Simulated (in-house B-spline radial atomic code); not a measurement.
Ionisation energies along the 5-electron series, configuration 1s2 2s2 2p1/2(1), as differences of self-consistent energies. Dirac energy differences include first-order Breit, QED and recoil terms. NIST's values go from ground level to ground level; the uncertainty of those that are theory runs from under 0.1 % in few-electron ions to several per cent in heavy many-electron ones. Computed with an all-electron radial atomic-structure program (B-spline basis): Dirac-Hartree-Fock, jj configuration that fills j = l - 1/2 first, finite nuclei.

```json
{"ion": "Cm91+", "configuration after": "[He] 2s2", "ionisation energy (eV)": "35209.2", "IE/(q+1)² (eV)": "4.1599", "-ε less Coulomb ΔSCF (eV)": "1.334", "Breit and QED recoil part (eV)": "-94.961", "tabulated value (eV)": "35200", "tabulated kind": "tabulated theory", "computed minus tabulated (eV)": "9"}
{"ion": "Bk92+", "configuration after": "[He] 2s2", "ionisation energy (eV)": "36151.5", "IE/(q+1)² (eV)": "4.1798", "-ε less Coulomb ΔSCF (eV)": "1.3594", "Breit and QED recoil part (eV)": "-99.282", "tabulated value (eV)": "36200", "tabulated kind": "tabulated theory", "computed minus tabulated (eV)": "-48"}
{"ion": "Cf93+", "configuration after": "[He] 2s2", "ionisation energy (eV)": "37115.1", "IE/(q+1)² (eV)": "4.2004", "-ε less Coulomb ΔSCF (eV)": "1.3861", "Breit and QED recoil part (eV)": "-103.8", "tabulated value (eV)": "37100", "tabulated kind": "tabulated theory", "computed minus tabulated (eV)": "15"}
{"ion": "Es94+", "configuration after": "[He] 2s2", "ionisation energy (eV)": "?", "IE/(q+1)² (eV)": "?", "-ε less Coulomb ΔSCF (eV)": "?", "Breit and QED recoil part (eV)": "?", "tabulated value (eV)": "?", "tabulated kind": "tabulated theory", "computed minus tabulated (eV)": "?"}
{"ion": "Fm95+", "configuration after": "[He] 2s2", "ionisation energy (eV)": "39109.1", "IE/(q+1)² (eV)": "4.2436", "-ε less Coulomb ΔSCF (eV)": "1.4433", "Breit and QED recoil part (eV)": "-113.44", "tabulated value (eV)": "39100", "tabulated kind": "tabulated theory", "computed minus tabulated (eV)": "9"}
{"ion": "Md96+", "configuration after": "[He] 2s2", "ionisation energy (eV)": "40141.2", "IE/(q+1)² (eV)": "4.2663", "-ε less Coulomb ΔSCF (eV)": "1.474", "Breit and QED recoil part (eV)": "-118.59", "tabulated value (eV)": "40100", "tabulated kind": "tabulated theory", "computed minus tabulated (eV)": "41"}
{"ion": "No97+", "configuration after": "[He] 2s2", "ionisation energy (eV)": "?", "IE/(q+1)² (eV)": "?", "-ε less Coulomb ΔSCF (eV)": "?", "Breit and QED recoil part (eV)": "?", "tabulated value (eV)": "?", "tabulated kind": "tabulated theory", "computed minus tabulated (eV)": "?"}
{"ion": "Lr98+", "configuration after": "[He] 2s2", "ionisation energy (eV)": "42279.4", "IE/(q+1)² (eV)": "4.3138", "-ε less Coulomb ΔSCF (eV)": "1.5403", "Breit and QED recoil part (eV)": "-129.62", "tabulated value (eV)": "42300", "tabulated kind": "tabulated theory", "computed minus tabulated (eV)": "-21"}
{"ion": "Rf99+", "configuration after": "[He] 2s2", "ionisation energy (eV)": "43387.6", "IE/(q+1)² (eV)": "4.3388", "-ε less Coulomb ΔSCF (eV)": "1.5761", "Breit and QED recoil part (eV)": "-135.53", "tabulated value (eV)": "43400", "tabulated kind": "tabulated theory", "computed minus tabulated (eV)": "-12"}
{"ion": "Db100+", "configuration after": "[He] 2s2", "ionisation energy (eV)": "44523.1", "IE/(q+1)² (eV)": "4.3646", "-ε less Coulomb ΔSCF (eV)": "1.6138", "Breit and QED recoil part (eV)": "-141.73", "tabulated value (eV)": "44500", "tabulated kind": "tabulated theory", "computed minus tabulated (eV)": "23"}
{"ion": "Sg101+", "configuration after": "[He] 2s2", "ionisation energy (eV)": "45687.1", "IE/(q+1)² (eV)": "4.3913", "-ε less Coulomb ΔSCF (eV)": "1.6536", "Breit and QED recoil part (eV)": "-148.24", "tabulated value (eV)": "45700", "tabulated kind": "tabulated theory", "computed minus tabulated (eV)": "-13"}
{"ion": "Bh102+", "configuration after": "[He] 2s2", "ionisation energy (eV)": "46880.7", "IE/(q+1)² (eV)": "4.419", "-ε less Coulomb ΔSCF (eV)": "1.6957", "Breit and QED recoil part (eV)": "-155.07", "tabulated value (eV)": "46900", "tabulated kind": "tabulated theory", "computed minus tabulated (eV)": "-19"}
{"ion": "Hs103+", "configuration after": "[He] 2s2", "ionisation energy (eV)": "?", "IE/(q+1)² (eV)": "?", "-ε less Coulomb ΔSCF (eV)": "?", "Breit and QED recoil part (eV)": "?", "tabulated value (eV)": "?", "tabulated kind": "tabulated theory", "computed minus tabulated (eV)": "?"}
{"ion": "Mt104+", "configuration after": "[He] 2s2", "ionisation energy (eV)": "49361.9", "IE/(q+1)² (eV)": "4.4773", "-ε less Coulomb ΔSCF (eV)": "1.7874", "Breit and QED recoil part (eV)": "-169.73", "tabulated value (eV)": "49400", "tabulated kind": "tabulated theory", "computed minus tabulated (eV)": "-38"}
```

Question: Fill in the row of Es94+.

Answer: ionisation energy (eV): 38100.7; IE/(q+1)² (eV): 4.2217; -ε less Coulomb ΔSCF (eV): 1.414; Breit and QED recoil part (eV): -108.51; tabulated value (eV): 38100; computed minus tabulated (eV): 1.

Question: Fill in the row of No97+.

Answer: ionisation energy (eV): 41197.7; IE/(q+1)² (eV): 4.2896; -ε less Coulomb ΔSCF (eV): 1.5063; Breit and QED recoil part (eV): -123.98; tabulated value (eV): 41200; computed minus tabulated (eV): -2.

Question: Fill in the row of Hs103+.

Answer: ionisation energy (eV): 48105.4; IE/(q+1)² (eV): 4.4476; -ε less Coulomb ΔSCF (eV): 1.7402; Breit and QED recoil part (eV): -162.22; tabulated value (eV): 48100; computed minus tabulated (eV): 5.

Run times: 28 timed runs behind this needed 0.07 to 0.33 s of wall time each (median 0.13 s), on one thread (processor not recorded).
